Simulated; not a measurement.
Dy3+, configuration [Xe] 4f8 6s1 (not the ground configuration).

Calculated with a radial shooting solver on a logarithmic mesh with Libxc functionals: scalar-relativistic Kohn-Sham, BLYP, spin-polarised, spherical densities, finite nucleus; open shells are filled with parallel spins first (spin-orbit coupling, left out, can overturn this in heavy ions); Fermi nuclear charge, rms radius 5.2218 fm.

Energy parts (eV):
part                      energy
total                 -330758.56
kinetic                356805.84
electron-nucleus      -806692.29
Hartree                126270.83
exchange-correlation    -7142.94

Orbitals (lengths in bohr, moments of r in powers of bohr; <r^-3> diverges for s and p1/2):
orbital  occ.  eigenvalue (eV)      <r^2>  <r^-3>      <r>
1s up       1        -53699.38  0.0006094       -  0.02112
1s down     1        -53699.36  0.0006094       -  0.02112
2s up       1        -8979.253   0.009521       -  0.08978
2s down     1        -8979.176   0.009521       -  0.08978
2p up       3        -7973.229   0.007707   12810  0.07945
2p down     3        -7973.170   0.007707   12810  0.07945
3s up       1        -2035.193    0.06292       -   0.2347
3s down     1        -2032.565    0.06283       -   0.2345
3p up       3        -1726.306    0.06321    2721   0.2335
3p down     3        -1723.689    0.06309    2727   0.2333
3d up       5        -1328.381    0.05292   364.1   0.2123
3d down     5        -1326.369    0.05278   365.0   0.2120
4s up       1        -440.2221     0.3154       -   0.5286
4s down     1        -434.4185     0.3156       -   0.5288
4p up       3        -338.1683     0.3559   616.5   0.5595
4p down     3        -332.4612     0.3565   614.8   0.5599
4d up       5        -199.0763     0.4233   69.61   0.6044
4d down     5        -193.5020     0.4255   69.25   0.6058
5s up       1         -86.3457      1.735       -    1.244
5s down     1         -83.7164      1.775       -    1.258
5p up       3         -60.4063      2.305   93.61    1.429
5p down     3         -58.4028      2.366   89.30    1.448
4f up       7         -46.9250     0.7234   10.36   0.7573
4f down     1         -41.8701     0.7753   10.05   0.7793
6s up       1         -26.1309      9.365       -    2.904
6s down     0         -25.0721      9.583       -    2.935

The highest occupied level is 6s up at -26.131 eV. Summed over all electrons, <r^2> = 40.84 bohr^2, which gives a Langevin (diamagnetic) susceptibility term of -32.3 x 10^-6 cm^3/mol.

Cost: the calculation behind this took 0.26 s on one thread (processor not recorded).
